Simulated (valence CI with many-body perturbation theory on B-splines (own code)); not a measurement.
## E1 line list for Mc82+

Computed by configuration interaction combined with many-body perturbation theory (CI+MBPT): five valence electrons over a frozen Dirac-Fock core [Ar] 3d10, a basis of 9 s, 9 p, 8 d, 6 f, 3 g, 1 h functions for each j, with the one-electron correlation potential Σ1, the two-electron term Σ2, the three-electron term Σ3, Breit, model QED; selected CI, second order for the rest (own B-spline code, finite nucleus).

The last digits are not significant, and no measured levels were compared; by estimate large intervals hold to a few tenths of a per cent, small ones and those within an open d or f shell to about a per cent. Among the levels kept, up to 620 cm⁻¹ of a level comes from second order outside the variational space, and about a tenth of that is noise between levels of different J, which matters for small intervals. The start configuration was taken from a lighter ion of the sequence.

Lines 201 to 233 of 233 in falling wavelength, among levels below 16193 × 10³ cm⁻¹, chosen from the strongest by gf and those to the six lowest levels. Wavelengths and rates use the calculated energies. Electric multipoles are in the length gauge, E1 and E2 with the static RPA response of the core. Weak lines are less certain than strong ones. Lines between different terms over intervals too small for the method are left out, as are lines whose strength nearly cancels. The highest levels of a list are the least certain.

Levels are named by their leading jj configuration (3d3/2^4 stands for four electrons in 3d with j = 3/2), which in mixed levels can hold well under half, so a name can repeat and another be missing. Letters in brackets count levels of one name in rising energy.

```
λ vac (Å)                               Upper                       Lower   A (s⁻¹)  S (a.u.)
    8.613  (4s^2 4p1/2 4p3/2 4f5/2) J=5/2 [b]  (4s^2 4p1/2^2 4d5/2) J=5/2  2.70e+13  5.11e-02
    8.547  (4s^2 4p1/2 4p3/2 4d3/2) J=5/2 [b]  (4s^2 4p1/2^2 4p3/2) J=3/2  6.18e+13  1.14e-01
    8.543  (4s^2 4p1/2 4p3/2 4f5/2) J=3/2 [b]  (4s^2 4p1/2^2 4d5/2) J=5/2  1.58e+13  1.95e-02
    8.523          (4s^2 4p1/2 4d3/2^2) J=1/2  (4s^2 4p1/2^2 4d3/2) J=3/2  5.96e+13  3.64e-02
    8.522  (4s^2 4p1/2 4p3/2 4d3/2) J=3/2 [b]  (4s^2 4p1/2^2 4p3/2) J=3/2  9.17e+13  1.12e-01
    8.513  (4s^2 4p1/2 4p3/2 4d3/2) J=1/2 [b]  (4s^2 4p1/2^2 4p3/2) J=3/2  7.18e+13  4.37e-02
    8.508  (4s^2 4p1/2 4d3/2 4d5/2) J=5/2 [b]  (4s^2 4p1/2^2 4d5/2) J=5/2  5.13e+13  9.36e-02
    8.496  (4s^2 4p1/2 4d3/2 4d5/2) J=3/2 [b]  (4s^2 4p1/2^2 4d5/2) J=5/2  6.32e+13  7.65e-02
    8.475          (4s^2 4p1/2 4d3/2^2) J=3/2  (4s^2 4p1/2^2 4d3/2) J=3/2  1.13e+14  1.36e-01
    8.441  (4s^2 4p1/2 4d3/2 4d5/2) J=7/2 [b]  (4s^2 4p1/2^2 4d5/2) J=5/2  3.63e+13  8.61e-02
    8.103  (4s 4p1/2^2 4p3/2 4d5/2) J=5/2 [a]  (4s^2 4p1/2^2 4d3/2) J=3/2  2.19e+07  3.44e-08
    8.042  (4s 4p1/2^2 4p3/2 4d5/2) J=3/2 [a]  (4s^2 4p1/2^2 4d3/2) J=3/2  5.50e+11  5.65e-04
    7.943      (4s 4p1/2^2 4p3/2 4d5/2) J=1/2  (4s^2 4p1/2^2 4d3/2) J=3/2  8.89e+10  4.40e-05
    7.925  (4s 4p1/2^2 4p3/2 4d5/2) J=3/2 [b]  (4s^2 4p1/2^2 4d3/2) J=3/2  4.20e+09  4.13e-06
    7.902  (4s 4p1/2^2 4p3/2 4d5/2) J=5/2 [b]  (4s^2 4p1/2^2 4d3/2) J=3/2  8.14e+09  1.19e-05
    7.657  (4s^2 4p1/2 4d3/2 4d5/2) J=5/2 [a]  (4s^2 4p1/2^2 4d3/2) J=3/2  2.40e+09  3.18e-06
    7.654  (4s^2 4p1/2 4p3/2 4d5/2) J=3/2 [a]  (4s^2 4p1/2^2 4p3/2) J=3/2  5.96e+10  5.27e-05
    7.637  (4s^2 4p1/2 4p3/2 4d5/2) J=5/2 [a]  (4s^2 4p1/2^2 4p3/2) J=3/2  5.77e+10  7.61e-05
    7.627  (4s^2 4p1/2 4d3/2 4d5/2) J=3/2 [a]  (4s^2 4p1/2^2 4d3/2) J=3/2  4.59e+10  4.02e-05
    7.613      (4s^2 4p1/2 4d3/2 4d5/2) J=1/2  (4s^2 4p1/2^2 4d3/2) J=3/2  3.73e+06  1.62e-09
    7.565  (4s^2 4p1/2 4p3/2 4d5/2) J=5/2 [b]  (4s^2 4p1/2^2 4p3/2) J=3/2  5.00e+09  6.41e-06
    7.549  (4s^2 4p1/2 4p3/2 4f5/2) J=5/2 [a]  (4s^2 4p1/2^2 4d3/2) J=3/2  4.18e+08  5.33e-07
    7.539  (4s^2 4p1/2 4p3/2 4f5/2) J=3/2 [a]  (4s^2 4p1/2^2 4d3/2) J=3/2  3.74e+09  3.17e-06
    7.525  (4s^2 4p1/2 4p3/2 4f5/2) J=5/2 [b]  (4s^2 4p1/2^2 4d3/2) J=3/2  2.37e+10  2.99e-05
    7.524  (4s^2 4p1/2 4p3/2 4d5/2) J=3/2 [b]  (4s^2 4p1/2^2 4p3/2) J=3/2  1.15e+11  9.66e-05
    7.516      (4s^2 4p1/2 4p3/2 4d5/2) J=1/2  (4s^2 4p1/2^2 4p3/2) J=3/2  1.86e+11  7.79e-05
    7.471  (4s^2 4p1/2 4p3/2 4f5/2) J=3/2 [b]  (4s^2 4p1/2^2 4d3/2) J=3/2  1.36e+09  1.12e-06
    7.446      (4s^2 4p1/2 4p3/2 4f5/2) J=1/2  (4s^2 4p1/2^2 4d3/2) J=3/2  1.71e+10  6.98e-06
    7.444  (4s^2 4p1/2 4d3/2 4d5/2) J=5/2 [b]  (4s^2 4p1/2^2 4d3/2) J=3/2  3.73e+09  4.56e-06
    7.435  (4s^2 4p1/2 4d3/2 4d5/2) J=3/2 [b]  (4s^2 4p1/2^2 4d3/2) J=3/2  1.66e+10  1.35e-05
    6.369          (4s 4p1/2^2 4d3/2^2) J=3/2  (4s^2 4p1/2^2 4p3/2) J=3/2  8.76e+07  4.47e-08
    6.335          (4s 4p1/2^2 4d3/2^2) J=5/2  (4s^2 4p1/2^2 4p3/2) J=3/2  3.27e+10  2.46e-05
    6.290          (4s 4p1/2^2 4d3/2^2) J=1/2  (4s^2 4p1/2^2 4p3/2) J=3/2  8.33e+09  2.05e-06
```

The calculation behind this took 3.9 min on one thread of Arm Neoverse V1. The host was shared, so the time is rough.
